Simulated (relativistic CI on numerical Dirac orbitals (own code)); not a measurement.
**At II: computed level list**

These numbers are calculated, not measured: Dirac-Coulomb-Breit CI, separate exchange-only KLI orbitals for each configuration, a model potential for QED, valence Slater integrals scaled by 0.85, P86 correlation energy added to each configuration (own radial code, finite nucleus).

CI space (outside the closed core [Xe] 4f14 5d10): 6s2 6p4, 6s2 6p3 6d, 6s 6p5, 6s2 6p3 7s, 6s2 6p3 7p, 6s2 6p3 8s, 6p6, 6s2 6p3 7d, 6s2 6p3 8p, 6s2 6p3 9s, 6s2 6p3 5f, 6s2 6p3 6f, 6s 6p4 6d, 6s2 6p3 8d, 6s2 6p3 5g, 6s2 6p3 9p, 6s2 6p3 7f, 6s2 6p2 6d2, 6s2 6p 6d3, 6s2 6p 6d2 7s, 6s2 6p 6d2 7p, 6s2 6p 6d2 8s, 6s2 6p 6d2 7d, 6s2 6p2 5f2, 6s2 6p 5f2 6d, 6s2 6p 5f2 7s, 6s2 6p 5f2 7p, 6s2 6p 5f2 8s, 6s2 6p 5f2 7d. Double excitations out of closed p, d and f shells are left out; levels of such configurations are missing from the list, as are those of other unlisted configurations, and high levels can miss mixing partners. These lack a partner that the ground configuration has and come out too high: 6s2 6p3 8p, 6s2 6p3 9s, 6s2 6p3 5f, 6s2 6p3 6f, 6s 6p4 6d.

The lowest level is 6s2 6p4 3P_2, with 77 % of that term; Hund's rules for 6s2 6p4 give 3P with J = 2, in agreement.

```
No.  Configuration  Term  J   E (eV)   %  Next component (%)  Landé g
  1        6s2 6p4    3P  2   0.0000  77               22 1D    1.391
  2        6s2 6p4    3P  0   1.0995  51               47 1S         
  3        6s2 6p4    3P  1   2.9792  98      1 6s 6p4 6d 3P    1.502
  4        6s2 6p4    1D  2   3.7332  77               21 3P    1.110
  5        6s2 6p4    1S  0   7.3593  50               47 3P         
  6    6p3(4S°) 7s   5S°  2   9.0942  49              34 3P°    1.678
  7    6p3(4S°) 7s   3S°  1   9.3795  37              22 1P°    1.325
  8    6p3(2P°) 6d   3D°  2  10.3574  30              27 5D°    1.111
  9    6p3(4S°) 6d   5D°  3  10.4493  45              22 3D°    1.302
 10    6p3(4S°) 6d   5D°  4  10.5096  51              34 3F°    1.345
 11    6p3(4S°) 6d   5D°  1  10.5198  50              23 3P°    1.325
 12    6p3(4S°) 6d   5D°  0  10.5863  55              37 3P°         
 13    6p3(4S°) 6d   3D°  2  10.6753  31              27 3P°    1.306
 14    6p3(4S°) 7p    5P  1  11.2451  33               29 3P    1.623
 15    6p3(4S°) 7p    5P  2  11.2839  32               27 3P    1.395
 16    6p3(4S°) 6d   3D°  3  11.5556  37              21 1F°    1.134
 17    6p3(4S°) 6d   3D°  1  11.5803  48              14 1P°    0.964
 18    6p3(4S°) 7p    5P  3  11.7000  48               35 3D    1.445
 19    6p3(4S°) 7p    3P  1  11.7528  42               17 3S    1.587
 20    6p3(4S°) 7p    3P  2  11.9282  46               18 1D    1.355
 21    6p3(4S°) 7s   5S°  2  11.9968  39              38 3D°    1.495
 22    6p3(4S°) 7p    3P  0  12.1750  78               20 1S         
 23    6p3(2D°) 7s   3D°  1  12.3379  48              34 3S°    1.144
 24    6p3(2D°) 7s   3D°  3  12.8136  95    1 6s2 6p3 6d 3D°    1.329
 25    6p3(2D°) 7s   1D°  2  12.9220  26   23 6s2 6p3 6d 5D°    1.307
 26    6p3(2D°) 7s   1D°  2  13.0863  33              23 3D°    1.177
 27    6p3(2D°) 6d   3D°  1  13.1041  29              26 1P°    1.039
 28    6p3(2D°) 6d   3P°  0  13.3082  27              25 5D°         
 29    6p3(2D°) 6d   3F°  3  13.3204  39              32 5D°    1.276
 30    6p3(4S°) 6d   5D°  4  13.4192  36              34 3G°    1.230
 31    6p3(2D°) 6d   3F°  2  13.4422  34              24 3D°    1.131
 32    6p3(2P°) 7s   3P°  1  13.5472  29   16 6s2 6p3 6d 3P°    1.310
 33    6p3(4S°) 8s   5S°  2  13.6385  38              27 3P°    1.539
 34    6p3(4S°) 6d   3D°  3  13.6539  44              40 3G°    1.084
 35    6p3(4S°) 8s   3S°  1  13.6916  25   17 6s2 6p3 6d 3D°    1.177
 36    6p3(2P°) 7s   3P°  0  13.7216  48   39 6s2 6p3 6d 1S°         
 37    6p3(2D°) 6d   3D°  1  13.8722  32              11 3P°    1.035
 38    6p3(4S°) 7d   3D°  2  14.0358  31              24 5D°    1.139
 39    6p3(2D°) 6d   3F°  4  14.0495  66   13 6s2 6p3 7d 5D°    1.263
 40    6p3(4S°) 7d   5D°  3  14.0709  30              19 3D°    1.280
 41    6p3(4S°) 7d   5D°  1  14.0791  28              18 3P°    1.336
 42    6p3(4S°) 7d   3D°  2  14.1245  30              16 3P°    1.226
 43    6p3(4S°) 7d   5D°  0  14.1402  40              38 3P°         
 44    6p3(4S°) 7p    5P  1  14.1437  31               25 3D    1.468
 45    6p3(4S°) 7d   3D°  3  14.1808  26   17 6s2 6p3 6d 3D°    1.178
 46    6p3(4S°) 7d   5D°  4  14.2509  33   30 6s2 6p3 6d 3F°    1.307
 47    6p3(2D°) 6d   3G°  5  14.2589  99                        1.200
 48    6p3(2D°) 7p    3F  2  14.2621  33               19 5P    1.159
 49    6p3(4S°) 5f    3F  3  14.3730  35               24 5F    1.037
 50    6p3(4S°) 5f    5F  4  14.3896  45               27 3F    1.234
 51    6p3(2D°) 6d   1G°  4  14.3907  60              37 3G°    1.025
 52    6p3(4S°) 5f    3F  3  14.4269  35               21 3D    1.177
 53    6p3(4S°) 5f    5F  5  14.4571  48               36 3G    1.266
 54    6p3(4S°) 5f    5F  2  14.4735  38               24 3F    0.980
 55    6p3(4S°) 5f    5F  1  14.5027  47               39 3D    0.372
 56    6p3(2D°) 6d   3P°  1  14.5112  24   14 6s2 6p3 7d 5D°    1.311
 57    6p3(4S°) 5f    3F  4  14.5265  48               23 1G    1.099
 58    6p3(2P°) 8p    3P  1  14.5462  30               29 5P    1.570
 59    6p3(4S°) 5f    3F  2  14.5466  40               18 1D    0.987
 60    6p3(4S°) 8p    5P  2  14.5736  28               24 3P    1.390
 61    6p3(4S°) 7d   3D°  1  14.6068  44   16 6s2 6p3 6d 3D°    0.814
 62    6p3(4S°) 7p    5P  3  14.6341  30               25 3F    1.332
 63    6p3(2D°) 6d   3P°  0  14.6367  44   25 6s2 6p3 7s 3P°         
 64    6p3(4S°) 7p    3P  2  14.6449  28               22 3D    1.276
 65    6p3(2D°) 7p    3P  0  14.6573  80    11 6s2 6p3 8p 3P         
 66    6p3(4S°) 8p    5P  3  14.7489  39               30 3D    1.415
 67    6p3(4S°) 8p    3P  1  14.7532  40               18 3S    1.643
 68    6p3(2D°) 6d   3D°  2  14.7868  51               9 1D°    1.121
 69    6p3(4S°) 8p    3P  2  14.8240  44               16 1D    1.352
 70    6p3(4S°) 7p    3P  1  14.9262  41               29 3D    1.189
```

Energies count from the lowest computed level; ° marks odd parity. Percentages are summed over parent terms; the parents shown are those of the largest component, closed shells are left out there.

The mean weight of the leading LS term, summed over parents, in these 70 levels is 44 %, and that of the leading jj configuration (from the same eigenvectors) 75 %, so jj coupling describes them better and the LS labels are nominal.

Correlation outside the listed configurations is missing or only estimated: errors of thousands of cm⁻¹ between configurations and terms are usual at this charge. Rates and lifetimes follow the computed energies and can be off by large factors. The fine structure of a lone outer electron comes out too small, for d and f at times inverted, and misplaced configurations move strength between like terms.

LS names give the leading component of a level, which can be under half, so a name can repeat, a term be missing and a line seem to break the LS rules.

Time and hardware: the run behind this took 6.1 s of wall time on one thread of Arm Neoverse V1. The host was shared with other jobs.
